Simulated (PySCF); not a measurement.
PySCF input (PW6B95/def2-TZVPD):

```python
from pyscf import gto, scf, dft

mol = gto.M(
    atom='''
    Cl   -0.00000000   -0.00000000   -1.70646592
    I     0.00000000    0.00000000    0.54735699
    ''',
    basis='def2-tzvpd',
    ecp='def2-tzvp',
    charge=1,
    spin=1,
    symmetry='C2v',
    verbose=4,
)

mf = dft.UKS(mol, xc='pw6b95').density_fit(auxbasis='def2-universal-jkfit')
mf.grids.level = 3
mf.conv_tol = 1e-9
mf.max_cycle = 100
mf.max_memory = 1500
mf.kernel()
if not mf.converged:
    mf = mf.newton()
    mf.kernel(mf.make_rdm1())
mf.analyze()
```

End of the output:

```
Extra cycle  E= -758.084806534207  delta_E= 3.4e-11  |g|= 8.97e-06  |ddm|= 1.41e-05
converged SCF energy = -758.084806534207  <S^2> = 0.75310488  2S+1 = 2.0031025
**** SCF Summaries ****
Total Energy =                        -758.084806534206905
Nuclear Repulsion Energy =              99.786151628479118
One-electron Energy =                -1340.311214316296855
Two-electron Energy =                  482.440256153610790
Two-electron Coulomb Energy =          533.182694714178638
DFT Exchange-Correlation Energy =      -50.742438560567876
HOMO-LUMO gap [eV] =                     2.184278731925864
Wave-function symmetry = B2
alpha occupancy for each irrep:     A1   A2   B1   B2
                                    10    1    5    5
beta  occupancy for each irrep:     A1   A2   B1   B2
                                    10    1    5    4
**** MO energy ****
alpha MO #1 (A1 #1), energy= -102.234903724089 occ= 1
alpha MO #2 (A1 #2), energy= -9.87058466766321 occ= 1
alpha MO #3 (A1 #3), energy= -7.60405885288188 occ= 1
alpha MO #4 (B2 #1), energy= -7.60057743288362 occ= 1
alpha MO #5 (B1 #1), energy= -7.59288059731372 occ= 1
alpha MO #6 (A1 #4), energy= -7.26156557626155 occ= 1
alpha MO #7 (A1 #5), energy= -5.27589585741281 occ= 1
alpha MO #8 (B2 #2), energy= -5.27344786722061 occ= 1
alpha MO #9 (B1 #2), energy= -5.25648006770254 occ= 1
alpha MO #10 (A1 #6), energy= -2.30486864240664 occ= 1
alpha MO #11 (B2 #3), energy= -2.30406615653862 occ= 1
alpha MO #12 (B1 #3), energy= -2.29034782125256 occ= 1
alpha MO #13 (A2 #1), energy= -2.28728787327839 occ= 1
alpha MO #14 (A1 #7), energy= -2.28371233465261 occ= 1
alpha MO #15 (A1 #8), energy= -1.16040269972494 occ= 1
alpha MO #16 (A1 #9), energy= -1.002205881656 occ= 1
alpha MO #17 (A1 #10), energy= -0.704204066129719 occ= 1
alpha MO #18 (B2 #4), energy= -0.665627651478647 occ= 1
alpha MO #19 (B1 #4), energy= -0.644506290371235 occ= 1
alpha MO #20 (B2 #5), energy= -0.576875118851216 occ= 1
alpha MO #21 (B1 #5), energy= -0.548804801728267 occ= 1
alpha MO #22 (A1 #11), energy= -0.368686231556381 occ= 0
alpha MO #23 (A1 #12), energy= -0.167354857662534 occ= 0
alpha MO #24 (A2 #2), energy= -0.117844097078001 occ= 0
alpha MO #25 (A1 #13), energy= -0.117552444397773 occ= 0
alpha MO #26 (B2 #6), energy= -0.115470652575997 occ= 0
alpha MO #27 (A1 #14), energy= -0.111508702608125 occ= 0
alpha MO #28 (B1 #6), energy= -0.108403437575441 occ= 0
alpha MO #29 (B2 #7), energy= -0.0981927160497689 occ= 0
alpha MO #30 (A1 #15), energy= -0.0912543759531836 occ= 0
alpha MO #31 (B1 #7), energy= -0.0888662590686291 occ= 0
alpha MO #32 (B2 #8), energy= -0.0539449342883289 occ= 0
alpha MO #33 (B1 #8), energy= -0.0500124311535242 occ= 0
alpha MO #34 (A1 #16), energy= -0.011360215514738 occ= 0
alpha MO #35 (A1 #17), energy= 0.00822156622475179 occ= 0
alpha MO #36 (A2 #3), energy= 0.00931301460294387 occ= 0
alpha MO #37 (A1 #18), energy= 0.0107843337343689 occ= 0
alpha MO #38 (B2 #9), energy= 0.0502943261675961 occ= 0
alpha MO #39 (B1 #9), energy= 0.0588281545985732 occ= 0
alpha MO #40 (A1 #19), energy= 0.0668235712144073 occ= 0
alpha MO #41 (B2 #10), energy= 0.0718998569834568 occ= 0
alpha MO #42 (B1 #10), energy= 0.0791586009287508 occ= 0
alpha MO #43 (A1 #20), energy= 0.121516327045232 occ= 0
alpha MO #44 (A2 #4), energy= 0.122335635407547 occ= 0
alpha MO #45 (A1 #21), energy= 0.160253220603137 occ= 0
alpha MO #46 (B2 #11), energy= 0.169297385484655 occ= 0
alpha MO #47 (B1 #11), energy= 0.179938838886078 occ= 0
alpha MO #48 (A1 #22), energy= 0.194301159562931 occ= 0
alpha MO #49 (B2 #12), energy= 0.304015800555614 occ= 0
alpha MO #50 (B1 #12), energy= 0.314893119628234 occ= 0
alpha MO #51 (A1 #23), energy= 0.328418382515244 occ= 0
alpha MO #52 (A1 #24), energy= 0.361315496858877 occ= 0
alpha MO #53 (A2 #5), energy= 0.364602610411074 occ= 0
alpha MO #54 (A1 #25), energy= 0.370722963673601 occ= 0
alpha MO #55 (B2 #13), energy= 0.390526364255598 occ= 0
alpha MO #56 (B1 #13), energy= 0.399888103824018 occ= 0
alpha MO #57 (A1 #26), energy= 0.556102151615687 occ= 0
alpha MO #58 (B2 #14), energy= 0.556632396609128 occ= 0
alpha MO #59 (B1 #14), energy= 0.556720353675159 occ= 0
alpha MO #60 (A2 #6), energy= 0.557187926015081 occ= 0
alpha MO #61 (A1 #27), energy= 0.566852734873812 occ= 0
alpha MO #62 (B2 #15), energy= 0.632536147863435 occ= 0
alpha MO #63 (B1 #15), energy= 0.651889601863747 occ= 0
alpha MO #64 (A1 #28), energy= 0.684241236273735 occ= 0
alpha MO #65 (A1 #29), energy= 0.85750102723992 occ= 0
alpha MO #66 (B2 #16), energy= 0.919789564105493 occ= 0
alpha MO #67 (B1 #16), energy= 0.942430908347111 occ= 0
alpha MO #68 (A1 #30), energy= 1.16354773036352 occ= 0
alpha MO #69 (A2 #7), energy= 1.18963702352977 occ= 0
alpha MO #70 (A1 #31), energy= 1.19339315297168 occ= 0
alpha MO #71 (B2 #17), energy= 1.22369296833218 occ= 0
alpha MO #72 (B1 #17), energy= 1.24185336952501 occ= 0
alpha MO #73 (A1 #32), energy= 1.28627519381333 occ= 0
alpha MO #74 (A1 #33), energy= 1.65052666027496 occ= 0
alpha MO #75 (A2 #8), energy= 1.65068048901954 occ= 0
alpha MO #76 (B2 #18), energy= 1.70119359820147 occ= 0
alpha MO #77 (A1 #34), energy= 1.71085011836236 occ= 0
alpha MO #78 (B1 #18), energy= 1.71125618131201 occ= 0
alpha MO #79 (A2 #9), energy= 1.80171642796491 occ= 0
alpha MO #80 (A1 #35), energy= 1.80187881226679 occ= 0
alpha MO #81 (B2 #19), energy= 1.80941092213621 occ= 0
alpha MO #82 (B1 #19), energy= 1.8094297582626 occ= 0
alpha MO #83 (B2 #20), energy= 1.89833909469876 occ= 0
alpha MO #84 (B1 #20), energy= 1.91147549304961 occ= 0
alpha MO #85 (B2 #21), energy= 2.04632438273201 occ= 0
alpha MO #86 (B1 #21), energy= 2.0606149545072 occ= 0
alpha MO #87 (A1 #36), energy= 2.16531479439536 occ= 0
alpha MO #88 (A1 #37), energy= 2.34941320595522 occ= 0
alpha MO #89 (B2 #22), energy= 2.7296384135242 occ= 0
alpha MO #90 (B1 #22), energy= 2.72965039358422 occ= 0
alpha MO #91 (A1 #38), energy= 2.73688373301474 occ= 0
alpha MO #92 (A2 #10), energy= 2.73691335475809 occ= 0
alpha MO #93 (B2 #23), energy= 2.86248784701619 occ= 0
alpha MO #94 (B1 #23), energy= 2.87742351228094 occ= 0
alpha MO #95 (A1 #39), energy= 3.2107212973083 occ= 0
alpha MO #96 (A1 #40), energy= 3.99373946292458 occ= 0
alpha MO #97 (B2 #24), energy= 10.4810039334663 occ= 0
alpha MO #98 (B1 #24), energy= 10.4925399530034 occ= 0
alpha MO #99 (A1 #41), energy= 10.7394085841045 occ= 0
alpha MO #100 (A1 #42), energy= 24.6833020325776 occ= 0
alpha MO #101 (B2 #25), energy= 34.1724129719307 occ= 0
alpha MO #102 (B1 #25), energy= 34.1810632112886 occ= 0
[...]
```
